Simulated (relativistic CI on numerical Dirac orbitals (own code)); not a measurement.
# Fm³⁺: 6p photoemission

Computed with this model: Dirac-Coulomb-Breit CI, orbitals from a KLI potential per configuration, model QED, valence Slater integrals scaled by 0.9, multiplet model of photoemission in the sudden approximation; configurations [Rn] 5f11 → [Xe] 4f14 5d10 5f11 6s2 6p5; 80 K; Lorentzian 1.12 eV and Gaussian 0.5 eV FWHM. Energies are those of the free ion, without screening or charge transfer. The energies are binding energies and can lie tens of eV above those of solids. S is read from ⟨S²⟩ = S(S + 1).

free ion: ground-state S = 1.43, centroid 60.11 eV. Peaks (eV, height): 53.6 (100), 71.8 (66).

Strongest unbroadened transitions for free ion:

| Energy (eV) | Relative strength |
| --- | --- |
| 53.26 | 100.0 |
| 53.81 | 81.6 |
| 54.47 | 22.3 |
| 54.59 | 62.2 |
| 54.83 | 5.2 |
| 55.04 | 15.2 |
| 55.30 | 5.7 |
| 55.81 | 7.8 |
| 55.84 | 1.4 |
| 55.96 | 10.7 |
| 56.92 | 2.6 |
| 56.99 | 5.3 |
| 57.36 | 2.6 |
| 57.40 | 2.9 |
| 57.61 | 8.5 |
| 58.10 | 3.0 |
| 71.21 | 77.6 |
| 72.04 | 87.7 |
